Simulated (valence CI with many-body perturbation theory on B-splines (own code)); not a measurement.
Results of a calculation; reference values are marked as such.
Rg⁶⁹⁺: what each term of the Hamiltonian does

Method: valence CI with perturbative core correlation (CI+MBPT): six valence electrons over a frozen Dirac-Fock core [Kr], radial functions for each j: 7 s, 7 p, 8 d, 6 f, 4 g, 1 h, with the one-electron correlation potential Σ1 (screened to all orders), the two-electron term Σ2, the three-electron term Σ3, Breit, model QED; selected single and double excitations, second order for the rest, scaled by the run's own slope (own B-spline code, finite nucleus).

The last digits are not significant, and no measured levels were compared; by estimate large intervals hold to a few tenths of a per cent, small ones and those within an open d or f shell to about a per cent. Among the levels kept, up to 490 cm⁻¹ of a level comes from second order outside the variational space, and about a tenth of that is noise between levels of different J, which matters for small intervals. The list stops below the first excitations out of the core. Only levels of the ground parity were solved; by the run's estimate the other parity begins above the list, which can be wrong where configurations are misplaced. The start configuration was taken from a lighter ion of the sequence.

Each rung adds one term. CI alone is the Dirac-Coulomb CI over the frozen core; QED comes last and gives the full result, which names the levels. Energies are above (4d3/2^4 4d5/2^2) J=4 on the same rung, in cm⁻¹.

Levels are named by their leading jj configuration (3d3/2^4 stands for four electrons in 3d with j = 3/2), which in mixed levels can hold well under half, so a name can repeat and another be missing. Letters in brackets count levels of one name in rising energy.

| Level | CI alone | + Σ1 | + Σ2 | + Σ3 | + Breit | Full |
| --- | --- | --- | --- | --- | --- | --- |
| (4d3/2^4 4d5/2^2) J=2 | 42740 | 42744 | 43172 | 41841 | 44357 | 44359 |
| (4d3/2^4 4d5/2^2) J=0 | 152514 | 152525 | 155727 | 152918 | 158212 | 158205 |
| (4d3/2^3 4d5/2^3) J=3 [a] | 1160900 | 1163410 | 1169330 | 1169470 | 1154220 | 1156650 |
| (4d3/2^3 4d5/2^3) J=4 [a] | 1165040 | 1167550 | 1172240 | 1172360 | 1155580 | 1158030 |
| (4d3/2^3 4d5/2^3) J=1 [a] | 1186320 | 1188830 | 1196060 | 1195380 | 1182070 | 1184470 |
| (4d3/2^3 4d5/2^3) J=5 | 1217820 | 1220340 | 1222970 | 1222190 | 1201730 | 1204150 |
| (4d3/2^3 4d5/2^3) J=6 | 1224690 | 1227220 | 1228770 | 1227910 | 1204540 | 1206960 |
| (4d3/2^3 4d5/2^3) J=2 [a] | 1251340 | 1253860 | 1258780 | 1256280 | 1240700 | 1243130 |
| (4d3/2^3 4d5/2^3) J=3 [b] | 1263050 | 1265580 | 1269630 | 1267830 | 1250690 | 1253100 |
| (4d3/2^3 4d5/2^3) J=0 | 1303280 | 1305800 | 1309190 | 1306880 | 1291330 | 1293730 |
| (4d3/2^3 4d5/2^3) J=1 [b] | 1337280 | 1339810 | 1343880 | 1341000 | 1328470 | 1330870 |
| (4d3/2^3 4d5/2^3) J=4 [b] | 1345970 | 1348500 | 1351790 | 1348610 | 1331130 | 1333580 |
| (4d3/2^3 4d5/2^3) J=3 [c] | 1348390 | 1350920 | 1354120 | 1350980 | 1335550 | 1337960 |
| (4d3/2^3 4d5/2^3) J=2 [b] | 1350420 | 1352960 | 1357080 | 1353980 | 1339150 | 1341590 |

Question: How does the ionisation energy move along the ladder, and which term matters most?

Answer: CI alone 5095.8, + Σ1 5098.7, + Σ2 5103.7, + Σ3 5103.4, + Breit 5099.9, + QED 5099.9 eV. The largest step is Σ2, 5.0 eV.

Cost: the calculation behind this took 13 min of wall time on one thread of Intel Xeon at 2.3 GHz. The host was shared, so the time is rough.
